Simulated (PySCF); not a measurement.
Choosing a molecule for a target property.

Each SMILES stands for a single optimised conformer of the isolated species, non-relativistic unless stated. Electronic properties by PySCF.

The conformers computed, where there is a choice (atom-mapped SMILES and torsion angles):
- `[CH:1]#[C:2][Si@@H:3]1[CH:4]=[C:5]([C:6](=[CH2:7])[CH3:8])[SiH2:9][O:10]1`: C4–C5–C6–C7 179°
- `[CH:1]#[C:2][C@@H:3]([CH2:4][CH3:5])[Si@@H:6]([NH2:7])[NH:8][CH3:9]`: C2–C3–C4–C5 65°, C2–C3–Si6–N7 70°, C3–Si6–N8–C9 -177°, H–N7–Si6–C3 -46°, H–N7–Si6–C3 177°
- `[CH3:1][CH:2]([CH3:3])[SiH2:4][CH2:5][C:6]([F:7])([F:8])[Cl:9]`: C1–C2–Si4–C5 -60°, C2–Si4–C5–C6 -158°, Si4–C5–C6–F7 -176°
- `[CH3:1][C:2]([CH3:3])([CH3:4])[NH:5][Si@@H:6]1[CH2:7][CH:8]=[N:9]1`: C1–C2–N5–Si6 -81°, C2–N5–Si6–C7 -106°
- `[CH:1]#[C:2][C:3](=[O:4])[O:5][Si@H:6]([CH3:7])[O:8][CH:9]=[O:10]`: C2–C3–O5–Si6 179°, C3–O5–Si6–C7 -64°, O5–Si6–O8–C9 -179°, Si6–O8–C9–O10 1°
- `[CH3:1]/[C:2](=[C:3](\[SiH3:4])[CH2:5][F:6])[CH:7]([CH3:8])[CH3:9]`: C2–C3–C5–F6 -69°, C1–C2–C7–C8 80°

The conformers of `CCN(C)[C@H]1C=N[SiH2]C1` aren't listed.

**Question.** Wanted: HOMO–LUMO gap between 6.6 eV and 8 eV (PBE0/pcSseg-1) and HOMO energy below -8.4 eV (PBE0/pcSseg-1), at GFN2-xTB geometries. Which candidate meets both?
A. `C(N([C@@H]1C[SiH2]N=C1)C)C`
B. `CC(C)(C)N[Si@@H]1CC=N1`
C. `C/C(=C(\[SiH3])CF)C(C)C`
D. `CC(C)[SiH2]CC(F)(F)Cl`
E. `C#C[Si@@H]1C=C(C(=C)C)[SiH2]O1`
F. `C#CC(=O)O[Si@H](C)OC=O`
G. `C#C[C@H]([Si@H](NC)N)CC`

**Answer.** F. Computed values:
```
                       species  HOMO–LUMO gap  HOMO energy
C#C[Si@@H]1C=C(C(=C)C)[SiH2]O1        5.69 eV     -7.13 eV
    C(N([C@@H]1C[SiH2]N=C1)C)C        5.84 eV     -6.23 eV
        CC(C)(C)N[Si@@H]1CC=N1        6.50 eV     -6.55 eV
       C/C(=C(\[SiH3])CF)C(C)C        6.65 eV     -7.24 eV
        C#CC(=O)O[Si@H](C)OC=O        6.82 eV     -8.57 eV
       C#C[C@H]([Si@H](NC)N)CC        7.77 eV     -6.74 eV
         CC(C)[SiH2]CC(F)(F)Cl        8.70 eV     -8.29 eV
```

Time and hardware: 7 timed runs behind this (PBE0/pcSseg-1 NMR shielding; inputs of 16 to 24 atoms) took 42 s to 2 min of wall time each (median 87 s), on one thread of Arm Neoverse N1 or Arm Neoverse V1. The hosts were shared with other jobs.
